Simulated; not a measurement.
Values are calculated unless marked as measured or tabulated.
Ir3+, 74 electrons, occupied as [Xe] 4f14 5d5.5 5f0.5 (fractional occupations, a model configuration). Code: a radial shooting solver on a logarithmic mesh with Libxc functionals. Model: scalar-relativistic Kohn-Sham, r2SCAN, spin-polarised, spherical densities, finite nucleus; open shells are filled with parallel spins first (spin-orbit coupling, left out, can overturn this in heavy ions); meta-GGA in the generalised Kohn-Sham scheme; Fermi nuclear charge, rms radius 5.4032 fm.

X-ray form factor f0, the Fourier transform of the density (f0(0) = 74):

sin(theta)/lambda (1/angstrom),f0 (electrons)
0.05,73.219
0.1,71.176
0.15,68.345
0.2,65.033
0.25,61.490
0.3,57.934
0.4,51.327
0.5,45.686
0.6,40.927
0.8,33.260
1,27.298
1.25,21.837
1.5,18.267
2,14.352

The calculation behind this took 0.22 s of wall time on one thread (processor not recorded).
